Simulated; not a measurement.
Reactions of C2H8BGa (`CB[CH2][GaH2]`).

Isolated molecules relaxed with PBE0-D4/def2-TZVP; ΔE leaves out vibrations. CCSD(T)/CBS adds triple-zeta CCSD(T) − MP2 to the extrapolated MP2 energy (def2 sets, frozen cores). This one scheme is used for every species. DFT in def2-TZVPP. B3LYP here is the variant with VWN-RPA as its local correlation; programs differ in this. For Ga outer-core shells are correlated without core-valence functions, which leaves a few kJ/mol of doubt a bond. Scalar relativity is left out up to krypton. Each species was taken in one conformer, which may not be the lowest. Close contacts that the SMILES don't draw, and that count in the energies: Ga···S 2.62 Å in `S[CH2][GaH2]`.

```tsv
reaction	ωB97M-V (kJ/mol)	B3LYP-D4 (kJ/mol)	ωB97X-V (kJ/mol)	B2PLYP (kJ/mol)	CCSD(T)/CBS(def2) (kJ/mol)
`CB[CH2][GaH2]` + `BO` → `CBCBO` + `[GaH3]`	-1	3	-2	4	9
`CB[CH2][GaH2]` + `BCC1CO1` → `[GaH2][CH]1CO1` + `BCCBC`	68	69	67	69	68
`CB[CH2][GaH2]` + H₂ → `B[CH2][GaH2]` + CH₄	-20	-22	-22	-26	-19
`CB[CH2][GaH2]` + `CCN` → `CC[NH][GaH2]` + `CBC`	-37	-42	-41	-43	-39
`CB[CH2][GaH2]` + H₂S → `S[CH2][GaH2]` + `BC`	85	86	83	84	83
`CB[CH2][GaH2]` + `NBN` → `CBNBN` + `[CH3][GaH2]`	-91	-90	-91	-92	-89
`CB[CH2][GaH2]` + `N=CO` → `N=[C](O)[GaH2]` + `CBC`	30	29	28	29	33
`CB[CH2][GaH2]` + `BN` → `B[NH][GaH2]` + `CBC`	-22	-22	-25	-26	-22
```

Largest T1 diagnostic: 0.015, for `N=[C](O)[GaH2]`.

Wall-clock times of runs on species here (2 to 15 atoms): PBE0-D4/def2-TZVPP single point (23 runs), 0.05 to 6 s each; PBE0-D4/def2-TZVP vibrational analysis (20 runs), 0.15 s to 5.7 min each. They ran on 2 to 4 threads of various Arm Neoverse and Intel Xeon processors (where recorded). Some hosts were shared, and the program was a development build.
